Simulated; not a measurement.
`C=CB1C[SiH2]1` + HBr → `BrB1C[SiH2]1` + `C=C`  (ligand exchange at a B–C bond)

Isolated molecules relaxed with PBE0-D4/def2-TZVP; ΔE leaves out vibrations. CBS: MP2 limit from def2 TZ/QZ plus the TZ coupled-cluster correction, frozen cores. This one scheme is used for every species. Functionals use def2-TZVPP. B3LYP here is the variant with VWN-RPA as its local correlation; programs differ in this. For Br outer-core shells are correlated without core-valence functions, which leaves a few kJ/mol of doubt a bond. Scalar relativity is left out up to krypton. One conformer a species, not always the lowest.

Problem. Is it downhill or uphill in electronic energy at CCSD(T)/CBS, and by how much? (Best estimate.)

Solution. The calculation gave: Downhill: ΔE = -0.58 eV.

Problem. What do these levels give: r2SCAN-D4, B3LYP-D4, ωB97M-V, B3LYP, HF/def2-QZVPP, MP2/CBS(def2)? (Best estimate.)

Solution. The program gave: r2SCAN-D4 -0.56, B3LYP-D4 -0.53, ωB97M-V -0.55, B3LYP -0.55, HF/def2-QZVPP -0.59, MP2/CBS(def2) -0.61 eV.

Largest T1 diagnostic among the species: 0.013.

Wall times of runs on species here (2 to 12 atoms): B97M-V/def2-TZVPP single point (3 runs), 1.4 to 12 s each on 2 threads; CCSD(T)/def2-TZVPP single point (4 runs), 0.89 s to 2.4 min each on 2 to 4 threads. They ran on AMD EPYC 7R13 or Arm Neoverse V2. The hosts were shared, and the program was a development build.
